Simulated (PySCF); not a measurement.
Excitations are Tamm–Dancoff values on a coarser integration grid. The basis has no diffuse functions, so Rydberg states are missing or too high.

# H₄OSi₃ (charge 0, multiplicity 1)

Calculation: B3LYP-D3(BJ)/def2-TZVP (PySCF). The geometry keeps the four-membered ring of the drawn structure O1[SiH]=[SiH][SiH2]1, with a short cross-ring contact between the two Si atoms bound to O.

```json
{
  "HOMO": "-6.04 eV",
  "dipole_moment": "1.13 D",
  "LUMO": "-2.60 eV",
  "HOMO–LUMO gap": "3.44 eV",
  "S1 excitation (TDA)": "3.25 eV",
  "S1 oscillator strength": "0.080",
  "brightest of the four lowest singlets (TDA)": "3.25 eV",
  "T1 excitation (TDA)": "1.71 eV",
  "S1–T1 gap (TDA)": "1.54 eV",
  "vertical ionisation energy (Delta-SCF)": "8.06 eV",
  "total_energy": "-946.2489 Ha",
  "cost": "around 110 core-seconds (rough)"
}
```

```xyz
8

O      0.2733    -1.0029     0.9390
Si     1.1540     0.3790     0.7784
Si    -0.3683     1.6213    -0.3049
Si    -0.8932    -0.7145    -0.2984
H      2.3581     0.3259     1.6546
H      0.2972     2.0751    -1.5657
H     -0.6012    -1.5998    -1.4491
H     -2.2199    -1.0840     0.2462
```
